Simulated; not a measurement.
Reactions of `C[CH2][Al]([OH])[OH]`.

Isolated molecules relaxed with PBE0-D4/def2-TZVP; ΔE leaves out vibrations. CCSD(T)/CBS adds triple-zeta CCSD(T) − MP2 to the extrapolated MP2 energy (def2 sets, frozen cores). This one scheme is used for every species. DFT in def2-TZVPP. Elements past krypton have def2 core potentials. For Br, Ge, In outer-core shells are correlated without core-valence functions, which leaves a few kJ/mol of doubt a bond. Scalar relativity is left out up to krypton. One conformer a species, not always the lowest.

```
                                                                                          reaction  MP2/CBS(def2) (kcal/mol)  PBE-D4 (kcal/mol)  ωB97X-V (kcal/mol)  PBE0-D4 (kcal/mol)  CCSD(T)/CBS(def2) (kcal/mol)
               `C[CH2][Al]([OH])[OH]` + `C[NH][AlH][F]` → `C[CH2][Al]([OH])[F]` + `C[NH][AlH][OH]`                       0.1               -0.2                -0.1                -0.1                           0.1
      `C[CH2][Al]([OH])[OH]` + `C[O][GeH]([OH])[F]` → `C[O][GeH]([F])[O]C` + `[CH3][Al]([OH])[OH]`                      10.7                9.3                 8.5                 9.6                           9.6
            `C[CH2][Al]([OH])[OH]` + `[CH3][AlH][BH]S` → `[OH][Al]([OH])[SH]` + `CC[BH][AlH][CH3]`                      -1.1                1.7                -1.1                 0.0                          -1.0
     `C[CH2][Al]([OH])[OH]` + `[CH3][In]([OH])[F]` → `C[CH2][Al]([CH3])[OH]` + `[OH][In]([OH])[F]`                      29.1               26.1                27.2                27.5                          28.1
`C[CH2][Al]([OH])[OH]` + `O[SiH](Cl)[SiH](Cl)Cl` → `C[CH2][Al]([OH])[Cl]` + `O[SiH](O)[SiH](Cl)Cl`                      -7.8               -7.4                -8.9                -8.4                          -8.4
                 `C[CH2][Al]([OH])[OH]` + `[Cl][Zn][Br]` → `[OH][Al]([OH])[Br]` + `C[CH2][Zn][Cl]`                      -3.0               -3.9                -1.6                -2.3                          -1.2
                      `C[CH2][Al]([OH])[OH]` + `O[Si](O)(O)O` → `CCO[Si](O)(O)O` + `[OH][AlH][OH]`                      18.7               17.0                15.1                17.1                          17.3
                           `C[CH2][Al]([OH])[OH]` + `C#C[SiH3]` → `[OH][Al]([OH])[SiH3]` + `C#CCC`                      10.2                4.3                 6.6                 4.7                           8.4
          `C[CH2][Al]([OH])[OH]` + `C[NH][AlH][NH2]` → `C[N](C)[AlH][NH2]` + `[CH3][Al]([OH])[OH]`                       2.6                1.8                 2.2                 2.3                           2.7
                                      `C[CH2][Al]([OH])[OH]` + `CCCO` → `CCCOCC` + `[OH][AlH][OH]`                      15.2               14.1                12.4                14.3                          14.2
```

Largest T1 diagnostic: 0.017, for `[OH][In]([OH])[F]`.

Wall-clock times of runs on species here (3 to 18 atoms): PBE-D4/def2-TZVPP single point (29 runs), 0.45 to 5.5 s each on 2 to 4 threads, plus one NVIDIA H100 GPU for 5 of the runs; PBE0-D4/def2-TZVPP single point (29 runs), 0.45 to 6.5 s each on 2 to 4 threads, plus one NVIDIA H100 GPU for 5 of the runs; wB97X-V/def2-TZVPP single point (29 runs), 1.1 to 13 s each on 2 to 4 threads, plus one NVIDIA H100 GPU for 5 of the runs; PBE0-D4/def2-TZVP relaxation (29 runs), 2.6 s to 1.8 min each on 2 to 4 threads, plus one NVIDIA H100 GPU for 6 of the runs; CCSD(T)/def2-TZVPP single point (27 runs), 2.7 s to 19 min each on 2 to 4 threads, plus one NVIDIA H100 GPU for 8 of the runs; PBE0-D4/def2-TZVP vibrational analysis (21 runs), 11 s to 4.1 min each on 2 to 4 threads. They ran on various AMD EPYC, Arm Neoverse and Intel Xeon processors (where recorded). Some hosts and some GPUs were shared, so the times are rough. The program was a development build.
